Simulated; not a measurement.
These are the eigenvalues of the occupied orbitals of an atom or ion with whole-number occupations (eV). Method: scalar-relativistic Kohn-Sham, exchange-only LDA, spin-polarised, spherical densities, point nucleus; computed with a radial shooting solver on a logarithmic mesh with Libxc functionals.

orbital  eigenvalue
1s        -105610.9
2s        -24626.80
2p        -21939.69
3s        -10092.45

Which element is it, and in what charge state? The configuration may be excited. Open shells, if any, are filled with parallel spins first.

Answer. Z = 86, radon, charge +74: Rn74+ in [Ne] 3s2. The list shows which subshells hold electrons but not how many an open one holds; the 1s level, -3881.1 hartree, gives Z - s = 88.1 by -(Z - s)^2/2, which with screening and relativity narrows Z to a few neighbours, and the depths of the outer levels then fix element, charge and occupations together.

The calculation behind this took 0.12 s of wall time on one thread (processor not recorded).
